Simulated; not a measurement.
Harmonic frequencies (cm⁻¹) at PBE0-D4/def2-TZVP from the program: 254, 265, 282, 298, 360, 363, 390, 574, 671, 938, 952, 1020, 1135, 1182, 1224, 1398, 1413, 1464, 1467, 1479, 1490, 3062, 3066, 3141, 3146, 3165, 3166.

Q: Which molecule is it?
A. `NB(O)CO`
B. `CC(C)(Cl)Cl`
C. `CCC(Cl)Cl`
D. `CC(Cl)CCl`

A: B.

Wall times of runs on species here: PBE0-D4/def2-TZVP vibrational analysis (4 runs), 1.9 to 2.9 min each. They ran on 4 threads of various Arm Neoverse and Intel Xeon processors. Shared hosts; development build.
